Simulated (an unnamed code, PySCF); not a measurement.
Noncovalent pair: C2H2 (SMILES C#C) (first 4 atoms) with H4OSi (SMILES O[SiH3]); geometry from B3LYP-D3(BJ)/def2-TZVP, rigid monomers moved along the line of their centres of mass till C1···H7 is 2.17 Å.
(charge 0, multiplicity 1):
```xyz
10

C      0.1352     0.8027     0.5367
C      0.2253    -0.3889     0.4559
H      0.0585     1.8612     0.6060
H      0.3089    -1.4465     0.3811
O     -1.0606    -0.0659     3.2305
Si     0.2309    -0.0125     4.2537
H     -0.8711     0.0062     2.2870
H      1.1861    -1.1208     3.9982
H     -0.3169    -0.1374     5.6198
H      0.9794     1.2649     4.1335
```

Counterpoise-corrected where a basis set is named; no monomer relaxation. Rows marked so take none.

Frozen-core correlation. CBS(a, b) extrapolates the correlation energy as X⁻³ and adds the Hartree–Fock energy of set b. Rows in 6-31G*, STO-3G carry no dispersion term and start afresh at each structure (6-31G* with six Cartesian d functions). MP2/6-31G* freezes PySCF's default core.

The values were computed with the unnamed code; PySCF for 6-31G* rows, STO-3G rows.

**Question.** Estimate the interaction energy that HF/STO-3G (no counterpoise) returns for this input.

**Answer.** 76 meV

**Question.** Estimate the interaction energy that MP2/CBS(aug-cc-pV(D+d)Z, aug-cc-pV(T+d)Z) + ΔCCSD(T)/aug-cc-pV(D+d)Z returns for this input.

**Answer.** -123 meV

**Question.** Estimate the interaction energy that MP2/6-31G* returns for this input.

**Answer.** -34 meV
